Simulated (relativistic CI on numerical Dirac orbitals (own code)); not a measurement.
# Electric-dipole lines of Rf94+

Calculated at this level of theory: Dirac-Coulomb-Breit CI, orbitals from a KLI potential per configuration, model QED, unscaled Slater integrals (own radial code, finite nucleus).

CI space (outside the closed core 1s2): 2s2 2p6, 2s2 2p5 3s, 2s2 2p5 3p, 2s2 2p5 3d, 2s 2p6 3s, 2s 2p6 3p, 2s2 2p5 4s, 2s 2p6 3d, 2s2 2p5 4p, 2s2 2p5 4d, 2s2 2p5 4f, 2s2 2p4 3s2, 2s2 2p4 3s 3p, 2s2 2p4 3s 3d, 2s2 2p4 3p2, 2s2 2p4 3p 3d. Levels of other configurations are missing.

| λ vac (nm) | Lower | Upper | A (s⁻¹) | E lower (eV) | E upper (eV) |
| --- | --- | --- | --- | --- | --- |
| 0.04759 | 2s2 2p6 1S_0 [1] | 2s2 2p5 3d 3D°_1 [53] | 8.37e+15 | 0.0 | 26054.2 |
| 0.04916 | 2s2 2p6 1S_0 [1] | 2s2 2p5 4d 1P°_1 [41] | 3.80e+15 | 0.0 | 25220.9 |
| 0.06466 | 2s2 2p6 1S_0 [1] | 2s2 2p5 3d 1P°_1 [17] | 1.16e+16 | 0.0 | 19174.2 |
| 0.07628 | 2s2 2p5 3p 3D_2 [4] | 2s2 2p4 3s 3p 1D°_2 [78] | 1.19e+15 | 16379.2 | 32633.6 |
| 0.14348 | 2s2 2p5 3p 3D_2 [4] | 2s2 2p5 4d 3F°_3 [35] | 3.59e+14 | 16379.2 | 25020.2 |
| 0.15151 | 2s2 2p5 3d 3F°_3 [11] | 2s 2p6 3d 3D_2 [59] | 5.62e+14 | 18698.7 | 26882.0 |
| 0.15154 | 2s2 2p5 3d 3F°_4 [14] | 2s 2p6 3d 3D_3 [60] | 5.15e+14 | 19106.0 | 27287.9 |
| 0.15157 | 2s2 2p5 3p 3D_3 [6] | 2s 2p6 3p 3P°_2 [56] | 5.42e+14 | 18443.8 | 26624.0 |
| 0.15177 | 2s2 2p5 3p 3D_2 [4] | 2s 2p6 3p 3P°_1 [28] | 6.46e+14 | 16379.2 | 24548.4 |
| 0.15178 | 2s2 2p5 3s 3P°_2 [2] | 2s 2p6 3s 3S_1 [26] | 6.09e+14 | 16116.3 | 24285.3 |
| 0.15571 | 2s2 2p5 3s 3P°_2 [2] | 2s2 2p5 4p 3P_1 [25] | 3.66e+14 | 16116.3 | 24079.0 |
| 0.15571 | 2s2 2p5 3s 3P°_2 [2] | 2s2 2p5 4p 3D_2 [24] | 1.93e+14 | 16116.3 | 24078.8 |
| 0.18352 | 2s2 2p5 3p 1P_1 [7] | 2s2 2p5 4d 1D°_2 [39] | 3.54e+14 | 18445.8 | 25201.6 |
| 0.18361 | 2s2 2p5 3p 3D_3 [6] | 2s2 2p5 4d 3F°_4 [38] | 5.61e+14 | 18443.8 | 25196.5 |
| 0.18394 | 2s2 2p5 3p 3P_2 [8] | 2s2 2p5 4d 3D°_3 [40] | 4.49e+14 | 18466.6 | 25207.1 |
| 0.18919 | 2s2 2p5 3d 3F°_2 [52] | 2s2 2p5 4f 3G_3 [74] | 1.14e+15 | 26026.7 | 32580.1 |
| 0.18919 | 2s2 2p5 3d 3P°_0 [10] | 2s2 2p5 4f 3D_1 [43] | 5.62e+14 | 18691.6 | 25245.0 |
| 0.18924 | 2s2 2p5 3d 3F°_3 [11] | 2s2 2p5 4f 3F_3 [45] | 2.28e+14 | 18698.7 | 25250.3 |
| 0.18941 | 2s2 2p5 3d 3F°_3 [11] | 2s2 2p5 4f 3G_4 [42] | 1.14e+15 | 18698.7 | 25244.4 |
| 0.18946 | 2s2 2p5 3d 3P°_1 [12] | 2s2 2p5 4f 3F_2 [44] | 7.00e+14 | 18704.6 | 25248.6 |
| 0.18957 | 2s2 2p5 3d 3P°_1 [12] | 2s2 2p5 4f 3D_1 [43] | 5.19e+14 | 18704.6 | 25245.0 |
| 0.18975 | 2s2 2p5 3d 3D°_2 [13] | 2s2 2p5 4f 3F_3 [45] | 9.04e+14 | 18716.3 | 25250.3 |
| 0.18980 | 2s2 2p5 3d 3D°_2 [13] | 2s2 2p5 4f 3F_2 [44] | 3.95e+14 | 18716.3 | 25248.6 |
| 0.18995 | 2s2 2p5 3d 3D°_1 [53] | 2s2 2p5 4f 3F_2 [75] | 1.02e+15 | 26054.2 | 32581.4 |
| 0.19939 | 2s2 2p5 3d 3F°_4 [14] | 2s2 2p5 4f 3G_5 [46] | 1.14e+15 | 19106.0 | 25324.2 |
| 0.19950 | 2s2 2p5 3d 3P°_2 [54] | 2s2 2p5 4f 3D_3 [81] | 1.08e+15 | 26445.8 | 32660.7 |
| 0.19961 | 2s2 2p5 3d 3F°_3 [55] | 2s2 2p5 4f 3G_4 [80] | 1.14e+15 | 26449.0 | 32660.4 |
| 0.19969 | 2s2 2p5 3d 1D°_2 [15] | 2s2 2p5 4f 1F_3 [48] | 9.29e+14 | 19119.7 | 25328.5 |
| 0.20011 | 2s2 2p5 3d 3D°_3 [16] | 2s2 2p5 4f 3F_4 [49] | 1.01e+15 | 19134.3 | 25330.0 |
| 0.20016 | 2s2 2p5 3d 3D°_3 [16] | 2s2 2p5 4f 1F_3 [48] | 1.99e+14 | 19134.3 | 25328.5 |
| 0.20150 | 2s2 2p5 3d 1P°_1 [17] | 2s2 2p5 4f 1D_2 [47] | 9.02e+14 | 19174.2 | 25327.4 |
| 0.22423 | 2s2 2p5 3p 3D_3 [6] | 2s2 2p5 4s 3P°_2 [22] | 2.41e+14 | 18443.8 | 23973.1 |
| 0.52752 | 2s2 2p5 3s 3P°_2 [2] | 2s2 2p5 3p 3P_2 [8] | 3.03e+13 | 16116.3 | 18466.6 |
| 0.53013 | 2s 2p6 3s 3S_1 [26] | 2s 2p6 3p 3P°_2 [56] | 5.88e+13 | 24285.3 | 26624.0 |
| 0.53051 | 2s2 2p5 3p 3D_2 [4] | 2s2 2p5 3d 3D°_2 [13] | 2.18e+13 | 16379.2 | 18716.3 |
| 0.53081 | 2s2 2p5 3p 3P_1 [5] | 2s2 2p5 3d 3D°_2 [13] | 2.16e+13 | 16380.5 | 18716.3 |
| 0.53084 | 2s2 2p5 3s 1P°_1 [3] | 2s2 2p5 3p 3P_2 [8] | 2.97e+13 | 16131.0 | 18466.6 |
| 0.53158 | 2s2 2p5 3s 3P°_1 [19] | 2s2 2p5 3p 3D_2 [50] | 5.90e+13 | 23440.8 | 25773.2 |
| 0.53270 | 2s2 2p5 3s 3P°_2 [2] | 2s2 2p5 3p 3D_3 [6] | 5.88e+13 | 16116.3 | 18443.8 |
| 0.53346 | 2s2 2p5 3p 3P_1 [5] | 2s2 2p5 3d 3P°_1 [12] | 3.57e+13 | 16380.5 | 18704.6 |
| 0.53453 | 2s2 2p5 3p 3D_2 [4] | 2s2 2p5 3d 3F°_3 [11] | 4.24e+13 | 16379.2 | 18698.7 |
| 0.53561 | 2s2 2p5 3s 1P°_1 [3] | 2s2 2p5 3p 1P_1 [7] | 4.84e+13 | 16131.0 | 18445.8 |
| 1.3041 | 2s2 2p5 4s 3P°_2 [22] | 2s2 2p5 4p 3D_3 [30] | 1.40e+13 | 23973.1 | 24923.9 |
| 1.3169 | 2s2 2p5 4p 3D_2 [24] | 2s2 2p5 4d 3F°_3 [35] | 1.22e+13 | 24078.8 | 25020.2 |
| 1.8722 | 2s2 2p5 3p 3D_3 [6] | 2s2 2p5 3d 3F°_4 [14] | 1.29e+12 | 18443.8 | 19106.0 |

Terms are leading LS components. Brackets give the number of a level in order of energy, since labels repeat. The list gives strong lines, with weight on those to low levels, without lines whose two gauges differ by over a factor of 2.5, among the lowest 85 of 387 levels, so that lines to higher ones, which can be the strongest, are missing. Levels whose partners in the same complex of configurations lie outside the list can be far off, and so can their lines. Rates are taken at the computed energies, electric ones in the length gauge.

At this charge energies of transitions that change n are usually good to better than 1 %, and those within a shell (Δn = 0) to a few per cent.

LS names give the leading component of a level, which can be under half, so a name can repeat, a term be missing and a line seem to break the LS rules.

Cost: the run behind this took 1.2 s of wall time on one thread (processor not recorded).
